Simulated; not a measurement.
C2H9AlGe can be A, `[CH3][AlH][GeH2][CH3]`, or B, `[AlH2][CH2][CH2][GeH3]`.

Isolated molecules relaxed with PBE0-D4/def2-TZVP; ΔE leaves out vibrations. CCSD(T)/CBS adds triple-zeta CCSD(T) − MP2 to the extrapolated MP2 energy (def2 sets, frozen cores). DFT in def2-TZVPP. B3LYP here is the variant with VWN-RPA as its local correlation; programs differ in this. For Ge outer-core shells are correlated without core-valence functions, which leaves a few kJ/mol of doubt a bond. Scalar relativity is left out up to krypton. Each species was taken in one conformer, which may not be the lowest.

Q: Which is lower in electronic energy at CCSD(T)/CBS, and by how much? (An estimate is asked.)

A: The calculation gave: A, by 21.5 kcal/mol.

Q: Give E(B) − E(A) in kcal/mol with B3LYP, PBE-D4, B2PLYP, r2SCAN-D4, MP2/def2-TZVPP, CCSD(T)/def2-TZVPP, CCSD/def2-TZVPP. (Estimate.)

A: the program gave: B3LYP 22.8, PBE-D4 23.3, B2PLYP 22.0, r2SCAN-D4 23.2, MP2/def2-TZVPP 21.0, CCSD(T)/def2-TZVPP 21.4, CCSD/def2-TZVPP 21.4. None reverses the order clearly.

Largest T1 diagnostic: 0.011.

The D4 term adds −0.9 kcal/mol with B3LYP and −0.4 kcal/mol with PBE0; it sums over pairs of atoms, weighted by their polarisabilities, and B3LYP, whose exchange is more repulsive, gets the larger term.

Wall times of runs on species here (13 atoms): PBE-D4/def2-TZVPP single point (2 runs), 3.2 to 3.3 s each; PBE0-D4/def2-TZVPP single point (2 runs), 3.9 to 4.5 s each; PBE0-D4/def2-TZVP relaxation (2 runs), 29 to 60 s each; CCSD(T)/def2-TZVPP single point (2 runs), 4.2 to 4.8 min each. They ran on 4 threads of Arm Neoverse V1. The hosts were shared, and the program was a development build.
